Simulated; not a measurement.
Reactions of CH5ClGeS (`C[S][GeH2][Cl]`).

Program: an electronic-structure code. Geometries: PBE0-D4/def2-TZVP. ΔE: electronic, gas phase. CCSD(T)/CBS is the MP2 limit (def2-TZVPP, def2-QZVPP) plus CCSD(T) − MP2 in def2-TZVPP, frozen cores. This one scheme is used for every species, atoms too. Functionals use def2-TZVPP. B3LYP here is the variant with VWN-RPA as its local correlation; programs differ in this. Open shells (•) are unrestricted, without spin–orbit coupling. Spin–orbit coupling would lower the free atoms: a little for C, Cl, S; clearly for Ge. For Ge outer-core shells are correlated without core-valence functions, so the limit isn't a true one: a few kJ/mol of doubt a bond, and 10 to 20 or more in all where bonds break to atoms. Scalar relativity is left out up to krypton. One conformer a species, not always the lowest.

| reaction | B3LYP-D4 (kJ/mol) | CCSD(T)/CBS(def2) (kJ/mol) |
| --- | --- | --- |
| `C[S][GeH2][Cl]` + CH₄ → `C[S][GeH2][CH3]` + HCl | 101 | 92 |
| `C[S][GeH2][Cl]` → C• + Cl• + Ge• + 5 H• + S• | 2826 | 2853 |
| `C[S][GeH2][Cl]` + `NC(=O)[SiH2]Cl` → `CNC(=O)[SiH2]Cl` + `[SH][GeH2][Cl]` | 9 | 11 |
| `C[S][GeH2][Cl]` + SiH₄ → `C[S][GeH2][SiH3]` + HCl | 64 | 60 |
| `C[S][GeH2][Cl]` → HCl + `C[S][GeH]` | 148 | 161 |
| `C[S][GeH2][Cl]` + H₂ → `C[S][GeH3]` + HCl | 64 | 60 |
| `C[S][GeH2][Cl]` + HCl → `[Cl][GeH2][Cl]` + CH₃SH | -19 | -16 |
| `C[S][GeH2][Cl]` + `N[SiH](Cl)Cl` → `[Cl][GeH2][NH][SiH](Cl)Cl` + CH₃SH | 32 | 29 |
| `C[S][GeH2][Cl]` + H₂S → `[SH][GeH2][Cl]` + CH₃SH | 5 | 6 |
| `C[S][GeH2][Cl]` → `[Cl][GeH]` + CH₃SH | 148 | 166 |

Largest T1 diagnostic: 0.015, for `C[S][GeH]`.

Wall times of runs on species here (2 to 12 atoms): PBE0-D4/def2-TZVPP single point (18 runs), 0.05 to 4.4 s each on 2 to 4 threads, plus one NVIDIA H100 GPU for 2 of the runs; PBE0-D4/def2-TZVP vibrational analysis (14 runs), 0.15 s to 2.1 min each on 2 to 4 threads. They ran on various AMD EPYC, Arm Neoverse and Intel Xeon processors (where recorded). Some hosts and some GPUs were shared with other jobs. The program was a development build.
